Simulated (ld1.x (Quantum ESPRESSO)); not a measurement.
Building the TM potential for Eu (Z = 63) (LDA (PZ), scalar-relativistic).

- Element: Eu (Z = 63)
- Generator: ld1.x (Quantum ESPRESSO) 7.5
- Type: norm-conserving Troullier–Martins (Kleinman–Bylander form)
- Functional: LDA (PZ)
- Relativity: scalar-relativistic
- Frozen core: [Kr] 4d10 4f7
- Valence charge: 10
- Reference configuration: 5s2 5p6 5d0 6s1.5 6p0 (charge +0.5)
- Partial waves: 5p (bound): rc 2.50 bohr; 5d (bound, empty): rc 2.95 bohr; 5s (bound): rc 1.25 bohr
- Local potential: the s channel
- Core correction: Bessel-smoothed model core inside 1.25 bohr

Occupied shells without a wave of their own: 6s. They enter only through the test configuration that unscreens the potential, and ld1.x also counts them in the model core charge.

(1) Estimate the cutoffs (Ry, on a coarse ladder) from which the occupation-weighted sum of valence levels, in a spherical-Bessel basis at the reference potential, stays within 10 and 1 mRy of its value at 400 Ry.

(2) Does the potential have ghost states?

(3) Which valence shell sets the plane-wave cutoff?

(4) Tests: 5s2 5p6 5d0 6s2 6p0; 5s2 5p6 5d0 6s1 6p0; 5s2 5p6 5d0 6s0 6p0; 5s2 5p6 5d0.5 6s1.5 6p0; 5s2 5p6 5d0 6s1 6p1; 5s2 5p5 5d0 6s2 6p0; 5s1 5p6 5d0 6s2 6p0. Which has the largest error in its energy relative to the reference configuration, and how large is it?

Answers

(1) 60 Ry and 120 Ry.

(2) No extra level below or beside the all-electron valence levels (p, d, s, f tested).

(3) 5s: its level needs 110 Ry to come within 1 mRy, against 60 Ry for 6s.

(4) 5s2 5p6 5d0 6s0 6p0, with -581 meV (all-electron minus pseudo) on +15.18 eV.

ld1.x takes every shell without a wave as core, so the model core holds the 6s electrons as well and exchange and correlation see them twice. This cancels in the reference configuration, but the file is broken for other ones, and its errors say nothing about a proper core correction.

Time and hardware: the calculation behind this needed 3.3 s (wall time) on one thread (processor not recorded).
